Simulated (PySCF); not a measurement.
Input of a run (PBE0-D3(BJ)/def2-SVP geometry optimisation, gas phase, def2 core potentials past Kr (PySCF 2.14.0)), started from GFN2-xTB:
```
{"job": {"xc": "PBE0", "basis": "def2-SVP", "d3": "d3bj", "grid": 1, "maxiter": 40, "shake": 0.03, "kind": "geom"}, "charge": 0, "multiplicity": 1}
W      0.035000    -0.079080    -0.467510
As     0.140030    -0.021750     2.052720
H      1.348190     0.199950     2.811230
H     -0.115060    -1.150730     2.919550
H     -0.591640     0.914030     2.911810
C     -0.206390     0.024710    -2.459580
O     -0.267080     0.011850    -3.587930
C      2.012570    -0.016660    -0.690800
O      3.090620    -0.028690    -0.761360
C     -2.032230     0.024270    -0.299580
O     -3.189090     0.043540    -0.261400
C      0.020820     2.003570    -0.476030
O     -0.070980     3.169170    -0.583980
C     -0.110920    -1.996050    -0.494530
O     -0.096640    -3.174230    -0.568610
```

Output (energies in Eh, forces in Eh/bohr):
```
step   0  E = -2869.91824281  max force = 0.186562
step   1  E = -2869.95542353  max force = 0.041935
step   2  E = -2869.95830839  max force = 0.009892
step   3  E = -2869.95884629  max force = 0.004330
step   4  E = -2869.95895200  max force = 0.002440
step   5  E = -2869.95900705  max force = 0.000995
step   6  E = -2869.95902748  max force = 0.000303
step   7  E = -2869.95903333  max force = 0.000197
optimisation converged
```

Problem. Summarise the run.

Solution. The energy falls by 107.1 kJ/mol over 8 energy and gradient evaluations, the largest force component goes from 0.1866 to 2.0e-04 Eh/bohr, and the atoms move by 0.088 Å rms after alignment. The bond that changes most is W1–C14 (ends: tungsten bonded to As and 5 C; carbon bonded to O and W), which lengthens by 0.140 Å. Bonds longer at the end by more than 0.005 Å: 8 of 14; shorter: 5. Among the angles that change most is H3–As2–H4, from 87.3° to 97.1°. The energy never rose by more than 1e-6 Eh on the way. The first step brought 91 % of the lowering.

Problem. What are the final bond lengths?

Solution. W1–As2 2.617 Å, W1–C6 2.013 Å, W1–C8 2.062 Å, W1–C10 2.062 Å, W1–C12 2.062 Å, W1–C14 2.062 Å, As2–H3 1.513 Å, As2–H4 1.513 Å, As2–H5 1.513 Å, C6–O7 1.148 Å, C8–O9 1.145 Å, C10–O11 1.145 Å, C12–O13 1.145 Å, C14–O15 1.145 Å. Numbering counts from 1 in the input's order; the species is `[O+]#[C-]->[W](<-[AsH3])(<-[C-]#[O+])(<-[C-]#[O+])(<-[C-]#[O+])<-[C-]#[O+]` (W(AsH3)(CO)5).

The run used 219 basis functions and 70 SCF cycles in all.

No frequency check.

Timing: the PBE0-D3(BJ)/def2-SVP geometry optimisation behind this (15 atoms in its input) needed 14 min (wall time) on one thread of Intel Xeon at 2.5 GHz, with a peak memory of 1.5 GiB. The host was shared with other jobs, which can slow a run.
